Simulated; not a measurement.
Consider the redistribution: `C[SiH](S)CCl` + `OC[SiH](O)F` → `O[SiH](S)CCl` + `CC[SiH](O)F`.

Calculated with an electronic-structure code (gas phase, PBE0-D4/def2-TZVP geometries, no zero-point term in ΔE). CBS: MP2 limit from def2 TZ/QZ plus the TZ coupled-cluster correction, frozen cores. DFT in def2-TZVPP. One conformer a species, not always the lowest.

**Question.** Is it downhill or uphill in electronic energy at CCSD(T)/CBS, and by how much? (Best estimate.)

**Answer.** Computed: Downhill: ΔE = -38.2 kcal/mol.

**Question.** What do these levels give: PBE0-D4, ωB97M-V, CCSD/def2-TZVPP, CCSD(T)/def2-TZVPP, MP2/def2-QZVPP, CCSD/CBS(def2)? (Best estimate.)

**Answer.** The calculation gave: PBE0-D4 -36.2, ωB97M-V -37.3, CCSD/def2-TZVPP -38.4, CCSD(T)/def2-TZVPP -38.0, MP2/def2-QZVPP -39.7, CCSD/CBS(def2) -38.6 kcal/mol.

Largest T1 diagnostic among the species: 0.011.

From PBE to PBE0 (25 % exact exchange), in def2-TZVPP and without D4, ΔE moves by −1.5 kcal/mol.

Wall times of runs on species here (10 to 12 atoms): PBE0-D4/def2-TZVPP single point (4 runs), 2.7 to 3.8 s each; CCSD(T)/def2-TZVPP single point (4 runs), 2.4 to 3.8 min each. They ran on 4 threads of various AMD EPYC and Arm Neoverse processors. The hosts were shared with other jobs. The program was a development build.
